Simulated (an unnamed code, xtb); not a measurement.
## Two structures of CH2AlLiO

Structure I: a singlet given by its coordinates. Structure II: a singlet given by its coordinates. Both are isolated molecules in the gas phase, relaxed with B3LYP/6-31G*.

I (Å):

```xyz
6

C     1.3233   -0.8985   -0.7741
Al    1.7955   -2.6593    0.2312
Li   -0.5599   -0.0832   -0.1307
O     0.3907   -1.4466    0.2582
H     1.7776    0.0582   -0.4847
H     0.9078   -0.9205   -1.7901
```

Close contacts (Å): C1–Al2 2.08, C1–Li3 2.15, C1–O4 1.50, Al2–O4 1.86, Li3–O4 1.71, C1–H5 1.10, C1–H6 1.10.

II (Å):

```yaml
atoms:
  - { symbol: C, position_ang: [1.6555, 1.5078, -1.2798] }
  - { symbol: Al, position_ang: [0.2796, 0.0571, -1.3504] }
  - { symbol: Li, position_ang: [0.5878, 0.4039, -3.9630] }
  - { symbol: O, position_ang: [1.2753, 1.1177, -2.6177] }
  - { symbol: H, position_ang: [1.4074, 2.5552, -1.0819] }
  - { symbol: H, position_ang: [2.7162, 1.3141, -1.0920] }
```

Close contacts (Å): C1–Al2 2.00, C1–O4 1.44, Al2–Li3 2.65, Al2–O4 1.93, Li3–O4 1.67, C1–H5 1.09, C1–H6 1.09.

Energies in hartree; the thermal terms are from B3LYP/6-31G* harmonic frequencies (ideal gas, rigid rotor, one conformer each, 298.15 K, 1 atm) and include the zero-point energy:

|  | I | II |
| --- | --- | --- |
| E, CCSD(T)/def2-TZVPP | −363.877691 | −363.877886 |
| zero-point energy | 0.030083 | 0.031234 |
| H(298 K) − E | 0.035922 | 0.036967 |
| G(298 K) − E | 0.002693 | 0.004064 |

Question: Work out ΔE, ΔE₀, ΔH and ΔG for I → II in kcal/mol (1 Eh = 627.51 kcal/mol) and the equilibrium ratio [II]/[I].

Answer: 1. ΔE = −363.877886 − (−363.877691) = −0.000195 Eh = −0.12 kcal/mol.
2. ΔE₀ = ΔE + ΔZPE = −0.000195 + (+0.001151) Eh = +0.60 kcal/mol.
3. ΔH = ΔE + (+0.001045) Eh = +0.53 kcal/mol.
4. ΔG = ΔE + (+0.001371) Eh = +0.74 kcal/mol, so ΔS = (ΔH − ΔG)/T = −2.9 J/(mol K).
5. kT = 0.9442 mEh, so K = [II]/[I] = exp(−ΔG/kT) = exp(−1.25) ≈ 0.29.

The two are too close for this level to say which is favoured. An error of 1 kcal/mol in ΔG would change K by a factor of 5.4. Mirror images and further conformers aren't counted.

Other levels gave ΔE = −1.5 (B3LYP/6-31G*); +0.4 (HF/def2-TZVPP); −0.1 (MP2/def2-TZVPP) kcal/mol. The correlated steps freeze 7 core orbitals; the last core shell of Li is correlated, in a basis made for valence electrons. Programs: unnamed code.

The unnamed code was a development build.
